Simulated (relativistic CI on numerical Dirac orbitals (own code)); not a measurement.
Sensitivity of the levels of Rn V to α and to the nuclear radius

These numbers are calculated, not measured: Dirac-Coulomb-Breit CI, separate exchange-only KLI orbitals for each configuration, valence Slater integrals scaled by 0.85, P86 correlation energy added to each configuration, derivatives by finite differences, QED left out (own radial code, finite nucleus).

Configuration list (outside the closed core [Xe] 4f14 5d10): 6s²6p², 6s6p³, 6s²6p6d, 6p⁴, 6s²6d², 6s²5f², 6s²6p6f, 6s²6p7s. The list is cut by size and lacks configurations that can hold low levels.

With x = (α/α₀)² − 1 an excitation energy changes as ω = ω₀ + qx; K = 2q/ω₀ is the relative enhancement. Terms are leading LS components, so labels can repeat. The field-shift factor is F = δν/δ⟨r²⟩ for the transition from the lowest level.

Lowest level 6s²6p² ³P0.

| Level | ω₀ (cm⁻¹) | q (cm⁻¹) | F (GHz/fm²) |
| --- | --- | --- | --- |
| 6s²6p² ³P1 | 35223.2 | 55000 | -17.3 |
| 6s²6p² ¹D2 | 41422.6 | 55630 | -17.3 |
| 6s²6p² ³P2 | 80552.4 | 112000 | -37.7 |
| 6s²6p² ¹S0 | 91037.4 | 113600 | -42.1 |
| 6s6p³ ⁵S°2 | 132766.9 | 95260 | -251 |
| 6s6p³ ³D°1 | 152942.7 | 88320 | -210 |
| 6s6p³ ³D°2 | 164052.1 | 118100 | -204 |
| 6s²6p6d ³F°2 | 170370.4 | 61810 | -19.6 |
| 6s6p³ ³D°3 | 173976.9 | 110900 | -162 |
| 6s6p³ ³P°0 | 186961.6 | 101300 | -141 |
| 6s6p³ ³P°1 | 188874.6 | 74760 | -76.3 |
| 6s²6p6d ³F°3 | 189351.6 | 89980 | -81.8 |
| 6s6p³ ³D°2 | 189806.9 | 89580 | -86.8 |
| 6s²6p7s ³P°1 | 192013.6 | 36550 | 30.6 |
| 6s²6p7s ³P°0 | 193588.4 | 60800 | -20.7 |
| 6s6p³ ³D°1 | 197253.2 | 115200 | -155 |
| 6s6p³ ¹D°2 | 203172.4 | 116400 | -164 |
| 6s6p³ ³S°1 | 211643.1 | 124400 | -217 |
| 6s²6p6d ³P°2 | 214981.4 | 144600 | -110 |
| 6s²6p6d ³F°4 | 218815.5 | 118700 | -19.2 |
| 6s²6p6d ³D°3 | 227997.2 | 110400 | -33.9 |
| 6s²6p6d ³D°1 | 228379.5 | 114300 | -57.4 |
| 6s²6p6d ³P°0 | 229740.0 | 114100 | -43.8 |

At this charge configurations can still be misplaced by up to about 7 % of their energy. Levels and lines within the n = 5 or 6 shells can be off by up to 10 % or somewhat more, and those that change n by about 2 %, since core polarisation is missing.

**Question.** Which transition from the lowest level has the largest |K|?

**Answer.** 6s²6p² ³P1 at 35223.2 cm⁻¹, K = 3.12.
